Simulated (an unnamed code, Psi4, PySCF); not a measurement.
ethylene glycol (C$_{2}$H$_{6}$O$_{2}$), singlet, at a GFN2-xTB geometry. Base run: WB97X/STO-3G run with PySCF.

PySCF was given this input:
```python
from pyscf import gto, scf, dft

mol = gto.M(
    atom='''
O     1.388627   -0.506554    0.021946
C     0.631635    0.668434   -0.198355
C    -0.809647    0.235748   -0.470992
O    -1.376300   -0.403433    0.640800
H     2.302154   -0.267360    0.203737
H     0.657454    1.313703    0.689952
H     1.016993    1.228516   -1.060371
H    -1.428327    1.110285   -0.681176
H    -0.816259   -0.430666   -1.345054
H    -0.762555   -1.099674    0.907025
''',
    basis='sto-3g',
    charge=0,
    spin=0,
    verbose=4,
)

mf = dft.RKS(mol)
mf.xc = 'wb97x'
mf.kernel()
```

The same geometry, method and basis name were run in the unnamed code and Psi4 and PySCF, at each program's defaults and at the settings that a row names. The base is PySCF at its defaults. Differences at the defaults can come from grids, fitting, cores and function types together.

| code and settings | ΔE vs base (mEh) | basis functions | E (Eh) | SCF cycles | dipole (D) |
|---|---|---|---|---|---|
| PySCF, defaults (exact integrals, its default grid, spherical functions) | 0.000 | 26 | -227.14513 | 8 | 2.09 |
| Psi4, defaults (density fitting with its default set, its default grid, spherical functions) | -1.313 | 26 | -227.14644 | 7 | 2.09 |
| unnamed code, defaults (factorised integrals, its default grid, spherical functions) | 0.001 | 26 | -227.14512 | - | - |
| PySCF, density fitting with def2-universal-jkfit | -1.315 | 26 | -227.14644 | 8 | 2.09 |
| PySCF, fine grid | 0.000 | 26 | -227.14513 | 8 | 2.09 |
| Psi4, exact integrals, spherical functions, fine grid | 0.000 | 26 | -227.14513 | 10 | 2.09 |
| unnamed code, high accuracy | 0.000 | 26 | -227.14513 | - | - |
